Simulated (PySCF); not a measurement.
**Computed vibrations of Y(OCH3)3(H2O)**

Y(OCH3)3(H2O) (singlet). PySCF 2.14.0, RKS PBE0, Y def2-SVP with ECP28, O def2-SVP, C def2-SVP, H def2-SVP; non-relativistic Hamiltonian with scalar-relativistic core potentials where named; density fitting; no spin-orbit coupling. Central differences of gradients.

```xyz
19

Y    -0.0031    0.0031   -0.0042
O     1.0222    1.4857    0.9751
C     1.7541    2.3838    1.7145
H     2.3887    3.0353    1.0785
H     1.1105    3.0584    2.3167
H     2.4382    1.8828    2.4294
O    -1.4857   -1.0222    0.9751
C    -2.3838   -1.7541    1.7145
H    -3.0353   -2.3887    1.0785
H    -1.8828   -2.4382    2.4294
H    -3.0584   -1.1105    2.3167
O     1.0265   -1.0265   -1.4423
C     1.7579   -1.7579   -2.3460
H     1.5023   -1.5023   -3.3955
H     2.8498   -1.5914   -2.2401
H     1.5914   -2.8498   -2.2401
O    -1.4176    1.4176   -1.3266
H    -1.2007    2.2981   -1.6534
H    -2.2981    1.2007   -1.6534
```

Run from Python with OMP_NUM_THREADS=4. Where DIIS fails, smearing, a level shift and second-order steps follow.
It took 9.7 min on 4 threads of Arm Neoverse V1, with other jobs on the host.

(1) What are the harmonic wavenumbers and infrared intensities?

(2) Is this a minimum?

Answers

(1) Modes are labelled in Cs; negative numbers are unstable modes, those under 60 cm⁻¹ near the noise; a finer grid moves soft modes by up to 10 cm⁻¹.
| cm⁻¹ | km/mol | symmetry |
| --- | --- | --- |
| -76 | – | a' |
| -62 | – | a' |
| -62 | – | a'' |
| -56 | – | a'' |
| -52 | – | a'' |
| 40 | 2.4 | a' |
| 52 | 0.7 | a' |
| 52 | 1.8 | a'' |
| 82 | 0.9 | a'' |
| 93 | 8.2 | a' |
| 102 | 0.1 | a'' |
| 145 | 7.1 | a'' |
| 166 | 14.4 | a' |
| 189 | 16.7 | a'' |
| 194 | 114.6 | a' |
| 199 | 90.6 | a' |
| 312 | 33.9 | a' |
| 411 | 3.9 | a'' |
| 424 | 5.8 | a' |
| 469 | 193.1 | a' |
| 480 | 230.9 | a'' |
| 1184 | 0.2 | a'' |
| 1185 | 4.0 | a' |
| 1185 | 3.8 | a'' |
| 1186 | 2.1 | a' |
| 1187 | 0.3 | a'' |
| 1187 | 0.7 | a' |
| 1237 | 708.4 | a'' |
| 1239 | 711.2 | a' |
| 1272 | 47.8 | a' |
| 1469 | 0.6 | a'' |
| 1470 | 0.2 | a'' |
| 1470 | 0.7 | a' |
| 1472 | 1.0 | a'' |
| 1472 | 1.0 | a' |
| 1472 | 0.5 | a' |
| 1477 | 64.4 | a' |
| 1478 | 63.4 | a'' |
| 1484 | 8.4 | a' |
| 1607 | 92.0 | a' |
| 2958 | 296.8 | a' |
| 2958 | 294.9 | a'' |
| 2963 | 15.2 | a' |
| 3024 | 32.7 | a'' |
| 3024 | 113.7 | a' |
| 3024 | 65.8 | a' |
| 3029 | 75.5 | a'' |
| 3031 | 4.0 | a'' |
| 3032 | 134.5 | a' |
| 3868 | 113.2 | a' |
| 3966 | 158.9 | a'' |

(2) No: 5 unstable; the lowest moves the atoms so:
```
Y    0.01 -0.01 -0.02
O   -0.03  0.02 -0.01
C   -0.01  0.00 -0.01
H   -0.01 -0.01 -0.01
H    0.01  0.00  0.01
H    0.00 -0.02 -0.03
O   -0.02  0.03 -0.01
C    0.00  0.01 -0.01
H    0.01  0.01 -0.01
H    0.02  0.00 -0.03
H    0.00 -0.01  0.01
O    0.04 -0.04  0.04
C    0.03 -0.03  0.02
H    0.02 -0.02  0.03
H    0.04 -0.04  0.02
H    0.04 -0.04  0.02
O   -0.02  0.02  0.04
H   -0.28  0.28  0.57
H   -0.28  0.28  0.57
```
